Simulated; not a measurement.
C2H6SSi, SMILES `C=C([SiH3])S`. The species carries charge 0 and has multiplicity 1. Geometry: relaxed with PBE0-D4/def2-TZVP. It is one conformer, not always the lowest.

```xyz
10

C    -0.889   -0.563   -0.966
C    -0.376    0.134    0.049
Si    1.450    0.002    0.453
S    -1.287    1.212    1.086
H    -0.260   -1.211   -1.566
H    -1.941   -0.516   -1.237
H     1.636   -0.492    1.842
H     2.101    1.333    0.340
H     2.059   -0.948   -0.511
H    -2.492    1.049    0.510
```

What is the dipole moment at B3LYP/def2-TZVPP? (Best estimate.)

The calculation gave: 1.11 D, with components (-0.60, -0.50, -0.79) D in this frame, pointing from negative to positive charge.

And with PBE, r2SCAN, ωB97M-V? (Best estimate.)

The calculation gave: PBE 1.08 D, r2SCAN 1.14 D, ωB97M-V 1.16 D.

Give the Mulliken charges with B3LYP, PBE, r2SCAN in def2-TZVPP. (Estimate.)

Computed: 
| atom | B3LYP | PBE | r2SCAN |
| --- | --- | --- | --- |
| C1 | -0.23 | -0.22 | -0.19 |
| C2 | -0.05 | 0.00 | -0.07 |
| Si3 | 0.29 | 0.21 | 0.32 |
| S4 | -0.12 | -0.13 | -0.11 |
| H5 | 0.10 | 0.09 | 0.09 |
| H6 | 0.09 | 0.08 | 0.07 |
| H7 | -0.06 | -0.04 | -0.06 |
| H8 | -0.06 | -0.04 | -0.06 |
| H9 | -0.07 | -0.05 | -0.07 |
| H10 | 0.09 | 0.10 | 0.09 |

B3LYP here is the variant with VWN-RPA as its local correlation; programs differ in this.

Wall times of runs on this molecule (10 atoms): PBE0-D4/def2-TZVPP single point, 4.2 s; B97M-V/def2-TZVPP single point, 14 s; wB97M-V/def2-TZVPP single point, 17 s; PBE0-D4/def2-TZVP relaxation, 29 s; PBE0-D4/def2-TZVP vibrational analysis, 2.9 min. They ran on 2 threads of Arm Neoverse V2. The hosts were shared with other jobs. The program was a development build.
